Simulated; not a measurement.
Z-matrix (Å, degrees):
```
Si
C 1 1.868
H 1 1.488 2 111.4
H 1 1.493 2 111.4 3 120.3
H 1 1.488 2 109.9 3 -120.6
Si 2 1.866 1 110.7 3 73.3
Ga 2 1.973 1 109.1 3 -163.2
H 2 1.096 1 108.7 3 -46.1
H 6 1.488 2 109.9 1 66.9
H 6 1.490 2 111.7 1 -53.3
H 6 1.490 2 110.9 1 -173.7
H 7 1.568 2 119.0 1 120.0
H 7 1.568 2 118.9 1 -59.1
```

Charge 0, multiplicity 1.

(1) List the PBE0/def2-TZVPP orbital energies in eV. (Best estimate.)

## Answers

(1) Computed: Occupied: -10147.24, -1802.60, -1802.56, -1253.12, -1109.31, -1109.18, -1109.18, -278.15, -151.37, -144.93, -144.89, -104.41, -104.08, -104.08, -99.59, -99.58, -99.58, -99.55, -99.55, -99.54, -23.51, -23.36, -23.33, -23.23, -23.18, -19.56, -15.01, -14.38, -12.70, -11.24, -10.25, -9.96, -9.60, -9.46, -8.86, -8.60, -7.99. Lowest empty: -1.74, 0.04, 0.65, 1.11, 1.18, 1.53, 1.61, 1.67.
